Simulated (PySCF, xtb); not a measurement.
C3H5N3, SMILES N#C/N=C\CN.

xtb with GFN2-xTB at its own geometry gives an orbital gap of 2.23 eV and a dipole moment of 5.18 D.

Geometry: B3LYP-D3(BJ)/def2-SVP. The structure was generated by enumeration; whether it is a known compound was not checked. One conformer was computed; it need not be the lowest.

Q: What does PBE/def2-TZVP run with PySCF give? (The exact figures need the calculation; the answer reports its results.)

A: gap 3.07 eV (levels -6.21 and -3.14 eV), dipole 5.14 D.
